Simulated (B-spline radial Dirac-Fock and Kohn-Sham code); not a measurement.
# Pa⁵³⁺: scattering cross sections and density moments

System: the Pa⁵³⁺ ion, configuration 1s2 2s2 2p6 3s2 3p6 3d10 4s2 4p6 4d2.

The run's input, task.json:

```json
{"items": [{
  "Z": 91,
  "q": 53,
  "cfg": [[1, 0, 2], [2, 0, 2], [2, 1, 6], [3, 0, 2], [3, 1, 6], [3, 2, 10], [4, 0, 2], [4, 1, 6], [4, 2, 2]],
  "A": 231,
  "rrms": 5.6995,
  "do": ["scatter"],
  "s": [0.0, 0.05, 0.1, 0.15, 0.2, 0.25, 0.3, 0.35, 0.4, 0.45, 0.5, 0.6, 0.7, 0.8, 0.9, 1.0, 1.1, 1.2, 1.4, 1.6, 1.8, 2.0, 2.5, 3.0, 3.5, 4.0, 5.0, 6.0],
  "pz": [0, 0.1, 0.13, 0.18, 0.24, 0.32, 0.44, 0.59, 0.79, 1.1, 1.4, 1.9, 2.6, 3.4, 4.6, 6.2, 8.3, 11.0, 15.0, 20.0, 27.0],
  "hv_scatter": [2000, 5000, 8047.8, 17479.3, 50000, 100000, 500000, 1000000]
}]}
```

Launch: `python xray_run.py task.json out`

Calculated with a radial atomic solver, using Dirac-Fock orbitals of the configuration average with a finite nucleus.

| Quantity | Value |
| --- | --- |
| Sum of ⟨r⟩ | 6.109 bohr |
| Sum of ⟨r²⟩ | 1.533 bohr² |
| Sum of ⟨1/r⟩ | 666.85 per bohr |
| Langevin diamagnetic susceptibility | -1.21 × 10⁻⁶ cm³/mol |
| Lamb shielding (α²/3)Σ⟨1/r⟩ | 11840 ppm |

Coherent scattering is the Thomson cross section weighted by f₀², without anomalous dispersion; incoherent scattering is Klein-Nishina weighted by S. The Lamb formula is the non-relativistic shielding expression. Electron correlation is left out. A dash stands where the photon energy is too low for the impulse approximation behind that column.

```
hν (keV)  coherent (b)  incoherent (b)  incoherent per electron (b)
       2         953.2               –                            –
       5         916.3               –                            –
  8.0478         853.5               –                            –
 17.4793         607.0           4.046                        0.106
      50         202.6           9.964                        0.262
     100         72.85           12.67                        0.333
     500         4.402           10.32                        0.272
    1000         1.176           7.820                        0.206
```

Incoherent scattering overtakes coherent scattering between 100 and 500 keV.
